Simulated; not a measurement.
Values are calculated unless marked as measured or tabulated.
Problem. All-electron atom: the seaborgium ion Sg+ in [Rn] 5f13.5 6d4 7s1.5 (fractional occupations, a model configuration). Code: a radial shooting solver on a logarithmic mesh with Libxc functionals. Model: Dirac Kohn-Sham, PBE, spin-unpolarised, spherical densities, point nucleus; open shells are shared between the two j in proportion to 2j + 1. Some entries of the table are withheld. Estimate them.

| orbital | occ. | eigenvalue (eV) | r(max) (bohr) |
|---|---|---|---|
| 1s1/2 | 2 | -165952.3 | 0.006024 |
| 2s1/2 | 2 | -32847.59 | 0.03827 |
| 2p1/2 | 2 | -31773.15 | 0.02593 |
| 2p3/2 | 4 | -23776.76 | 0.03693 |
| 3s1/2 | 2 | -8660.352 | 0.1094 |
| 3p1/2 | 2 | -8180.638 | 0.1004 |
| 3p3/2 | 4 | -6270.786 | 0.1218 |
| 3d3/2 | 4 | (1) | 0.09256 |
| 3d5/2 | 6 | (2) | 0.09794 |
| 4s1/2 | 2 | -2397.166 | 0.2425 |
| 4p1/2 | 2 | -2174.193 | 0.2376 |
| 4p3/2 | 4 | -1642.326 | 0.2774 |
| 4d3/2 | 4 | -1308.652 | 0.2636 |
| 4d5/2 | 6 | -1218.386 | 0.2742 |
| 4f5/2 | 6 | -779.1409 | 0.2262 |
| 4f7/2 | 8 | -753.2394 | 0.2307 |
| 5s1/2 | 2 | -590.1070 | 0.4877 |
| 5p1/2 | 2 | -495.4235 | 0.4956 |
| 5p3/2 | 4 | -350.3532 | 0.5726 |
| 5d3/2 | 4 | -216.2675 | 0.5983 |
| 5d5/2 | 6 | -195.2360 | 0.6211 |
| 6s1/2 | 2 | -100.9899 | 0.9957 |
| 6p1/2 | 2 | -70.3545 | 1.063 |
| 6p3/2 | 4 | -44.6055 | 1.269 |
| 5f5/2 | 5.78571 | -42.4259 | 0.6960 |
| 5f7/2 | 7.71429 | -38.6664 | 0.7103 |
| 7s1/2 | 1.5 | -14.2072 | 2.429 |
| 6d3/2 | 1.6 | -12.9533 | (3) |
| 6d5/2 | 2.4 | -11.2974 | (4) |

Solution. 
(1) 3d3/2 eigenvalue (eV): -5572.611
(2) 3d5/2 eigenvalue (eV): -5225.914
(3) 6d3/2 r(max) (bohr): 1.630
(4) 6d5/2 r(max) (bohr): 1.736

Timing: the calculation behind this took 0.26 s on one thread (processor not recorded).
